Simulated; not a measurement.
Reactions of `CCNBN`.

Gas-phase electronic energies from the program, PBE0-D4/def2-TZVP geometries. CCSD(T)/CBS is the MP2 limit (def2-TZVPP, def2-QZVPP) plus CCSD(T) − MP2 in def2-TZVPP, frozen cores. Functionals use def2-TZVPP. For Br, Ge outer-core shells are correlated without core-valence functions, which leaves a few kJ/mol of doubt a bond. Scalar relativity is left out up to krypton. Each species was taken in one conformer, which may not be the lowest.

```json
{"reaction": "`CCNBN` + `OCF` → `NBOCF` + `CCN`", "CCSD(T)/CBS(def2) (kJ/mol)": "-16"}
{"reaction": "`CCNBN` + `N[CH]([SiH3])[GeH3]` → `NBC(N)[SiH3]` + `CC[NH][GeH3]`", "CCSD(T)/CBS(def2) (kJ/mol)": "77"}
{"reaction": "`CCNBN` + `B[SiH2]Cl` → `BBN` + `CCN[SiH2]Cl`", "CCSD(T)/CBS(def2) (kJ/mol)": "28"}
{"reaction": "`CCNBN` + `N[SiH](O)Br` → `CN[SiH](O)Br` + `CNBN`", "CCSD(T)/CBS(def2) (kJ/mol)": "?"}
```

Task: Fill in the missing values. (Estimate.)

Result: The calculation gave: `CCNBN` + `N[SiH](O)Br` → `CN[SiH](O)Br` + `CNBN`: +49.4 kJ/mol.

Largest T1 diagnostic: 0.013, for `BBN`.

Wall times of runs on species here: PBE0-D4/def2-TZVP vibrational analysis (8 runs), 24 s to 3 min each. They ran on 2 to 4 threads of various AMD EPYC, Arm Neoverse and Intel Xeon processors (where recorded), plus one NVIDIA H100 GPU for one of the runs. Some shared hosts and GPUs; development build.
